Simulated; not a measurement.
Question: These are the eigenvalues of the occupied orbitals of an atom or ion with whole-number occupations (eV). Calculated with a radial shooting solver on a logarithmic mesh with Libxc functionals: non-relativistic Kohn-Sham, PBE, spin-polarised, spherical densities, point nucleus.

| orbital | eigenvalue |
|---|---|
| 1s down | -129667.7 |
| 1s up | -129667.7 |
| 2s up | -23120.34 |
| 2s down | -23120.29 |
| 2p up | -22464.24 |
| 2p down | -22464.21 |
| 3s up | -6122.900 |
| 3s down | -6122.356 |
| 3p up | -5793.013 |
| 3p down | -5792.510 |
| 3d up | -5176.451 |
| 3d down | -5176.076 |
| 4s up | -1702.688 |
| 4s down | -1702.480 |
| 4p up | -1543.677 |
| 4p down | -1543.457 |
| 4d up | -1245.420 |
| 4d down | -1245.161 |
| 4f up | -827.0101 |
| 4f down | -826.6015 |
| 5s up | -442.5983 |
| 5s down | -441.0908 |
| 5p up | -375.9278 |
| 5p down | -374.3988 |
| 5d up | -256.2927 |
| 5d down | -254.7379 |
| 6s up | -120.0314 |
| 6s down | -119.3166 |
| 5f up | -109.2853 |
| 5f down | -107.8173 |
| 6p up | -99.0305 |
| 6p down | -98.4517 |

Which element is it, and in what charge state? The configuration may be excited. Open shells, if any, are filled with parallel spins first.

Answer: Z = 104, rutherfordium, charge +6: Rf6+ in [Rn] 5f12. The list shows which subshells hold electrons but not how many an open one holds; the 1s level, -4765.2 hartree, gives Z - s = 97.6 by -(Z - s)^2/2, which with screening narrows Z to a few neighbours, and the depths of the outer levels then fix element, charge and occupations together.

Run time: the run behind this needed 0.24 s of wall time on one thread (processor not recorded).
